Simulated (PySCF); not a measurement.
A mixed set of molecules. Method used: PySCF, TDDFT CAM-B3LYP/def2-SVPD, vertical, gas phase, core orbitals frozen in the response. Geometries: GFN2-xTB; one conformer of each isolated species. Triplets are in the Tamm–Dancoff approximation.

**Question.** Rank by computed lowest singlet excitation energy, highest first.
A. `C1OCOCO1`
B. `N#Cc1ccnc(C#N)n1`
C. `F/C=C(/F)CF`
D. `[C@H]1(F)[C@@H](C1)[SiH3]`
E. `FCC=C(F)F`
F. `C/C=C/C=C\Cl`
G. `C[Si@@H]1C[C@@H]1F`
H. `CNC(C)=O`

**Answer.** A (8.05 eV), D (7.76 eV), E (7.28 eV), C (7.04 eV), G (6.11 eV), H (5.90 eV), F (5.48 eV), B (4.25 eV).

```tsv
SMILES	S1 (eV)	gap (eV)	first f ≥ 0.01 (nm)	LUMO (eV)	f (S1)	α (au)	S1 mainly
C1OCOCO1	8.05	11.00	154	1.34	0.044	47.2	H→L (89%)
F[C@@H]1C[C@H]1[SiH3]	7.76	10.71	160	1.21	0.014	61.4	H→L (68%)
FCC=C(F)F	7.28	10.46	170	1.03	0.025	40.3	H→L+1 (84%)
F/C=C(/F)CF	7.04	9.83	176	0.49	0.322	40.1	H→L (97%)
C[Si@@H]1C[C@@H]1F	6.11	9.19	190	1.08	0.007	63.4	H→L (69%)
CNC(C)=O	5.90	9.87	176	1.07	0.001	49.5	H-1→L+2 (93%)
C/C=C/C=C\Cl	5.48	7.86	226	0.13	0.748	82.6	H→L (98%)
N#Cc1ccnc(C#N)n1	4.25	8.17	232	-2.22	0.002	89.0	H→L (96%)
```

H and L stand for HOMO and LUMO.

Mean S1 by what the SMILES shows (count): single bonds only 7.31 eV (3); a double or triple bond but no aromatic ring 6.42 eV (4).

- `C1OCOCO1`: Löwdin shares by element: HOMO oxygen 59%, carbon 7% or more (atoms not listed hold the other 34%); LUMO carbon 40%, hydrogen 9% or more (atoms not listed hold the other 51%).
- `F[C@@H]1C[C@H]1[SiH3]`: Löwdin shares by element: HOMO carbon 61%, fluorine 19% (atoms not listed hold the other 20%); LUMO silicon 44%, hydrogen 22% or more (atoms not listed hold the other 33%).
- `FCC=C(F)F`: Löwdin shares by element: HOMO carbon 64% or more, fluorine 20% or more (atoms not listed hold the other 16%); LUMO carbon 65%, fluorine 8% or more (atoms not listed hold the other 27%).
- `F/C=C(/F)CF`: Löwdin shares by element: HOMO carbon 61% or more, fluorine 30% or more; LUMO carbon 67%, fluorine 8% or more (atoms not listed hold the other 25%).
- `C[Si@@H]1C[C@@H]1F`: Löwdin shares by element: HOMO carbon 46% or more, silicon 26%, fluorine 12% (atoms not listed hold the other 16%); LUMO silicon 32%, carbon 21% or more, hydrogen 16% or more (atoms not listed hold the other 30%).
- `CNC(C)=O`: Löwdin shares by element: HOMO nitrogen 46%, oxygen 26%, carbon 17% or more; LUMO carbon 46%, hydrogen 17% or more (atoms not listed hold the other 36%).
- `C/C=C/C=C\Cl`: Löwdin shares by element: HOMO carbon 73% or more (atoms not listed hold the other 27%); LUMO carbon 77% or more (atoms not listed hold the other 23%).
- `N#Cc1ccnc(C#N)n1`: Löwdin shares by element: HOMO nitrogen 70% or more, carbon 13% or more (atoms not listed hold the other 17%); LUMO carbon 32% or more, nitrogen 29% or more (atoms not listed hold the other 39%).

Run times: 8 timed runs behind this (TDDFT CAM-B3LYP/def2-SVPD; inputs of 9 to 13 atoms) took 16 to 96 s of wall time each (median 24 s), on one thread of various Arm Neoverse processors (where recorded). Some hosts were shared with other jobs, which can slow a run.
